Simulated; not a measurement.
Species: Mg. Configuration: [Ne] 3s1.5 4s0.5 (fractional occupations, a model configuration). All-electron calculation, scalar-relativistic Kohn-Sham, PBE, spin-polarised, spherical densities, finite nucleus; open shells are filled with parallel spins first; Fermi nuclear charge, rms radius 3.057 fm. Program: a radial shooting solver on a logarithmic mesh with Libxc functionals.

Unscreened Slater integrals over Kohn-Sham orbitals (hartree). They are taken over the spin-up orbitals.

\begin{tabular}{lr}
integral & value \\ \hline
F0(4s,4s) & 0.092474 \\
F0(4s,3s) & 0.11756 \\
G0(4s,3s) & 0.0052608 \\
F0(4s,2p) & 0.12495 \\
G1(4s,2p) & 0.0018672 \\
F0(4s,2s) & 0.12490 \\
G0(4s,2s) & 0.0014440 \\
F0(3s,3s) & 0.30509 \\
F0(3s,2p) & 0.40698 \\
G1(3s,2p) & 0.023264 \\
F0(3s,2s) & 0.40635 \\
G0(3s,2s) & 0.017965 \\
F0(2p,2p) & 1.3442 \\
F2(2p,2p) & 0.60658 \\
F0(2p,2s) & 1.3174 \\
G1(2p,2s) & 0.79132 \\
F0(2s,2s) & 1.3046 \\
\end{tabular}

Cost: the run behind this needed 0.32 s of wall time on one thread of Arm Neoverse N1. The host was shared with other jobs.
